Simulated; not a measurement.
C₂H₃AlF₂O (`F[CH]1O[CH2][Al]1[F]`). The species carries charge 0 and has multiplicity 1.

```xyz
9

F    -1.5553    1.3904   -0.4126
C    -1.1806    0.2081    0.2293
O    -0.5781   -0.6652   -0.6803
C     0.8626   -0.4759   -0.7324
Al    0.6272    0.3500    1.0300
F     1.4485    0.7309    2.4020
H    -2.1009   -0.2494    0.5925
H     1.3361   -1.4510   -0.8532
H     1.1406    0.1621   -1.5754
```

Task: List the harmonic frequencies (cm⁻¹, unscaled) at PBE0-D4/def2-TZVP. (Best estimate.)

Result: the program gave: 71, 150, 180, 267, 371, 521, 639, 656, 749, 865, 930, 986, 1028, 1179, 1214, 1240, 1356, 1470, 3068, 3116, 3132.

Task: Is this a minimum?

Result: Yes, all 21 modes are real.

Task: Give the ideal-gas thermochemistry at 298.15 K and 1 bar (rigid rotor, harmonic oscillator; point group C1, symmetry number 1).

Result: Zero-point energy 138.7 kJ/mol; H(298) − E = 158.2 kJ/mol; entropy 340.5 J/(mol·K), of which translation 167.3, rotation 114.4, vibration 58.8; G(298) − E = 56.7 kJ/mol. Modes under 100 cm⁻¹ are hindered rotations or soft bends, so the harmonic entropy is rough.

Task: And at 400, 500, 600, 800 and 1000 K?

Result: 
```csv
T (K),H − E (kJ/mol),S (J/mol/K),G − E (kJ/mol)
400,169.1,371.9,20.4
500,181.6,399.7,-18.2
600,195.4,424.9,-59.5
800,225.9,468.6,-149.0
1000,259.1,505.6,-246.5
```

Wall times of runs on this molecule (9 atoms): PBE0-D4/def2-TZVP relaxation, 40 s; PBE0-D4/def2-TZVP vibrational analysis, 2 min. They ran on 4 threads of Arm Neoverse V2 (where recorded). Some hosts were shared with other jobs. The program was a development build.
